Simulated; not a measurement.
Starting geometry of a relaxation: [OH2]+, start shape: bent 150.

```xyz
3

O      0.0000     0.0000    -0.1691
H      0.9465     0.0000     0.0845
H     -0.9465     0.0000     0.0845
```
Charge +1, spin multiplicity 2.

Problem. Does this structure survive relaxation with frozen-core CCSD(T)/def2-TZVP, unrestricted, and what comes out?

Solution. After 7 energy evaluations the energy has fallen by 14.3 kcal/mol and the intended bonds are there, in a shape that is bent, 110°. The end point (C2v): minimum.

Final distances O1–H2 1.005 Å, O1–H3 1.005 Å; angles at O1 110°.

At the end point <S²> of the reference = 0.76. Bonds are judged by distance (1.2 times the sum of covalent radii, 1.32 for bridging hydrogen, 1.5 where pieces are held stiffly; atoms across a flat four-ring of two O, N, S or halogen bridges, and doubly bridged s-block atoms, are not joined).
